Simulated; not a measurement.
Problem. The mean radii <r> (bohr) of the occupied orbitals of an atom or ion are listed with their occupations. All-electron calculation, Dirac Kohn-Sham, PBEsol, spin-unpolarised, spherical densities, finite nucleus; Fermi nuclear charge, rms radius of each element as measured or else 0.836 A^(1/3) + 0.57 fm. Program: a radial shooting solver on a logarithmic mesh with Libxc functionals.

orbital  occ.      <r>
1s1/2       2  0.01163
2s1/2       2  0.04786
2p1/2       2  0.03805
2p3/2       4  0.04974
3s1/2       2   0.1254
3p1/2       2   0.1169
3p3/2       4   0.1378
3d3/2       4   0.1180
3d5/2       6   0.1240
4s1/2       2   0.2701
4p1/2       2   0.2666
4p3/2       4   0.3061
4d3/2       4   0.2992
4d5/2       6   0.3104
4f5/2       6   0.2921
4f7/2       8   0.2974
5s1/2       2   0.5461
5p1/2       2   0.5608
5p3/2       4   0.6433
5d3/2       4   0.6995
5d5/2       6   0.7274
6s1/2       2    1.199
6p1/2       2    1.329
6p3/2       4    1.612
5f5/2       6    1.004
5f7/2       7    1.040
7s1/2       1    3.273
6d3/2       1    2.637

Name the element and its charge. Open shells, if any, fill j = l - 1/2 first.

Solution. Z = 102, nobelium, charge +1: No+ in [Rn] 5f13 6d1 7s1. The 1s radius gives Z: for a bare nucleus <r> = (2 gamma + 1)/(2Z) with gamma = sqrt(1 - (Z/c)^2), 0.01145 bohr for Z = 102, and screening makes it slightly larger (0.01163 here). The occupations add up to 101, and the charge is Z minus that.

Cost: the run behind this took 0.17 s (wall time) on one thread (processor not recorded).
